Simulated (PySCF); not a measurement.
## C2H8O2Si2Zn

The system: C2H8O2Si2Zn, a molecule; neutral, singlet. The structure, one conformer, was relaxed in the gas phase by PBE0-D3(BJ)/def2-SVP. No frequency run checks that it is a minimum.

SMILES: C[CH2][Zn][SiH]1O[SiH2]O1

Coordinates in Å:
```
O1     -0.302   -0.585    2.935
Si2     1.341   -0.930    3.133
O3      1.330   -1.843    1.712
Si4    -0.345   -1.519    1.492
Zn5    -0.828   -0.259   -0.488
C6     -1.193    0.776   -2.115
C7     -0.020    1.599   -2.644
H8      2.213    0.275    3.057
H9      1.649   -1.713    4.360
H10    -1.141   -2.771    1.722
H11    -1.542    0.067   -2.888
H12    -2.058    1.433   -1.909
H13    -0.283    2.155   -3.561
H14     0.850    0.970   -2.895
H15     0.329    2.345   -1.912
```

Shieldings: GIAO PBE0/pcSseg-1. Shifts are against computed references at the same level: C TMS (σ 184.4 ppm), H TMS (σ 31.27 ppm), Si TMS (σ 352.0 ppm). Core levels by delta-SCF with SCAN, pcX-2 on the ionised atom and pcseg-1 elsewhere, spin-free X2C (2p3/2 is the spin-free 2p value less a third of a first-order spin-orbit splitting); from the vacuum level, for chosen atoms.

Problem. Give the shieldings and core levels atom by atom.

Solution. 
```csv
atoms,bonded to,σ (ppm),δ (ppm),core level (eV)
O1,2 Si,227.2,-,1s 537.26
Si2,2 O + 2 H,339.2,12.8,-
O3,2 Si,227.3,-,1s 537.26
Si4,2 O + 1 Zn + 1 H,300.1,51.9,2p3/2 107.35
Zn5,1 C + 1 Si,1611.5,-,-
C6,1 C + 1 Zn + 2 H,176.4,8.0,-
C7,1 C + 3 H,173.2,11.2,-
H8,1 Si,25.61,5.66,-
H9,1 Si,25.58,5.69,-
H10,1 Si,24.92,6.35,-
H11,1 C,30.88,0.39,-
H12,1 C,30.84,0.42,-
H13 H14 H15,1 C,30.03,1.24,-
```

Values are those of this one static structure, with the three H of a rotating XH3 group averaged; atoms that internal rotation interchanges would show their mean in an NMR spectrum.

Problem. By wB97X-D/def2-SVP (TDDFT singlets, Tamm-Dancoff triplets), where does absorption start?

Solution. The lowest singlet lies at 4.83 eV (f 0.005), the strongest of the first 6 at 6.37 eV (f 0.540), the lowest triplet at 4.25 eV.

Without diffuse functions high-lying states come out too high.

The 3 runs behind this took 83 s in all, one thread each of AMD EPYC 9R45 96-Core on a shared host, launched as `OMP_NUM_THREADS=1 python cluster_run.py task.json out`.
